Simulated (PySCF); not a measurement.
**C2H3BrCuN: core ionisation energies**

Species: Cu(NCMe)Br, C2H3BrCuN (singlet state).
Bonds: Cu1–N2, Cu1–Br8, N2–C3, C3–C4. Hydrogens: H5, H6, H7 on C4.

Method used: delta-SCF UKS SCAN, pcX-2 on the ionised atom (unc-x2c-TZVPall on a metal), pcseg-1 elsewhere, spin-free X2C in PySCF. Each binding energy is the total energy of the core-ionised species, with the hole localised on one atom, minus that of the ground state; both are solved self-consistently, so orbital relaxation is included.

What binding energy does each computed site have?

```json
{"atom(s)": "Cu1", "environment": "copper bonded to Br and N", "level": "Cu 2p3/2", "binding energy (eV)": "937.89", "2p1/2 (eV)": "958.55", "count": "1"}
{"atom(s)": "N2", "environment": "nitrogen bonded to C and Cu", "level": "N 1s", "binding energy (eV)": "406.53", "2p1/2 (eV)": "–", "count": "1"}
{"atom(s)": "C4", "environment": "carbon bonded to C and 3 H", "level": "C 1s", "binding energy (eV)": "293.42", "2p1/2 (eV)": "–", "count": "1"}
```

Give the binding energy of Cu 2p3/2 of Cu1 in hartree and in kJ/mol.

937.89 eV = 34.4668 Eh = 90493 kJ/mol.

Which photon energy gives electrons from Cu 2p3/2 of Cu1 a kinetic energy of 100 eV, and what is their de Broglie wavelength?

hν = 937.89 + 100 = 1037.89 eV, recoil neglected; λ = 12.264 Å/√(E/eV) = 1.23 Å.

The list is incomplete; no value stands for C 1s of C3 (hole states with ⟨S²⟩ of 1 or more are left out). The unrestricted hole states depart most from a pure doublet (⟨S²⟩ = 0.75; over 0.85 named) for N 1s of N2 (atom 2) (0.89), which makes this value less certain. For 2p shells one spin-free hole was relaxed; a mean-field spin–orbit operator and the ground-state splitting of the three 2p orbitals were then diagonalised within the shell. The shell's mean is (2 × 2p3/2 + 2p1/2)/3, and the degeneracies 2j + 1 give areas of 2:1. 2p1/2 minus 2p3/2 (ligand field included): Cu 20.66 eV. Satellites of the metal's 2p lines aren't described. No level of bromine is listed. Isolated species at its PBE0-D3(BJ)/def2-SVP geometry, gas phase. Metal 2p energies of this one-determinant scheme are less reliable than its 1s energies.

Time and hardware: the PySCF run behind this (8 atoms in its input) needed 64 s (wall time) on one thread of Arm Neoverse N1, with a peak memory of 0.63 GiB. The host was shared with other jobs.
